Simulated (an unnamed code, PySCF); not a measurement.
C2H4, triplet, geometry from GFN2-xTB (a higher spin typed on purpose: for a closed-shell molecule this is an excited state), with bond 3-1 at 1.8 times its length. Base run: CASSCF(4,4)/def2-SVP (PySCF).

Input for PySCF:
```python
from pyscf import gto, scf, mcscf
import numpy

mol = gto.M(
    atom='''
C    -0.70673705   -0.05196971    0.00422104
C     0.70673705    0.05196971   -0.00422104
H    -1.79751502    0.84251198    1.34278737
H    -1.24231042   -0.63284834   -0.73260885
H     1.33501327   -0.64408094    0.53239763
H     1.22002196    0.83196473   -0.54765778
''',
    basis='def2-svp',
    spin=2,
    verbose=3,
)

mf = scf.ROHF(mol)
mf.kernel()
mc = mcscf.CASSCF(mf, 4, 4)
mc.fix_spin_(ss=2.0)
mc.kernel()
occ = numpy.linalg.eigvalsh(mc.fcisolver.make_rdm1(mc.ci, mc.ncas, mc.nelecas))[::-1]
ss = mc.fcisolver.spin_square(mc.ci, mc.ncas, mc.nelecas)[0]
print('natural occupations', occ.round(4), ' <S^2>', round(ss, 4))
```

Programs used: unnamed code, PySCF; a row that names a program was run with it.

Variants of this job, named by their change:

```
change                                                ΔE vs base (mEh)                      natural occupations  <S^2> of the state
----------------------------------------------------  ----------------  ---------------------------------------  ------------------
base                                                             0.000                      1.80 1.00 1.00 0.20                2.00
code = unnamed; correction = SC-NEVPT2, all electrons            -227.6                                        -                   -
active space = 6 electrons, 6 orbitals                             [?]                                      [?]                2.00
active space = 2 electrons, 4 orbitals                          63.892                      1.00 1.00 0.00 0.00                2.00
fix_spin_ = off                                                  0.000                      1.80 1.00 1.00 0.20                2.00
active space = 10 electrons, 8 orbitals                            [?]                                      [?]                2.00
active space = 8 electrons, 8 orbitals                         -25.829  1.99 1.98 1.80 1.00 1.00 0.20 0.02 0.01                2.00
correction = SC-NEVPT2                                          -227.6                      1.80 1.00 1.00 0.20                2.00
orbitals = fixed (CASCI)                                           [?]                                      [?]                2.00
solver = newton                                                  0.000                      1.80 1.00 1.00 0.20                2.00
conv_tol = 1e-5                                                  0.000                      1.80 1.00 1.00 0.20                2.00
```

Question: Complete the blanks.

Answer: 
- active space = 6 electrons, 6 orbitals, ΔE vs base (mEh): -22.235
- active space = 6 electrons, 6 orbitals, natural occupations: 1.98 1.81 1.00 1.00 0.19 0.02
- active space = 10 electrons, 8 orbitals, ΔE vs base (mEh): -20.793
- active space = 10 electrons, 8 orbitals, natural occupations: 2.00 2.00 1.98 1.80 1.00 1.00 0.20 0.02
- orbitals = fixed (CASCI), ΔE vs base (mEh): 22.988
- orbitals = fixed (CASCI), natural occupations: 1.86 1.00 1.00 0.14

Active orbitals are taken around the Fermi level unless the row says otherwise; CASSCF can end in different local minima, and two programs can end on different orbitals. State-averaged rows give the lowest state.

Open shells are given as the SCF converged; they aren't shown to be the lowest states, and a large step between rows can be another state.
